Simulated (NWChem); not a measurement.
```csv
,SMILES,formula,geometry optimised at
A,[F][Mg][Br],MgBrF,PBE0/def2-SVP
B,[SeH][Be][GeH3],BeGeH4Se,PBE0/def2-SVP
C,[SeH]B(O)F,BH2SeOF,B3LYP/6-31G* (spherical d)
D,O=CC[SeH],C2H4OSe,PBE-D3(BJ)/def2-SVP
```

### Question
Rank by dipole moment, lowest first, as NWChem gives it at Hartree-Fock/def2-SVP. Flexible species stand in one conformer each, which need not be the lowest.

### Answer
A (0.25 D), B (0.73 D), C (1.96 D), D (3.16 D)
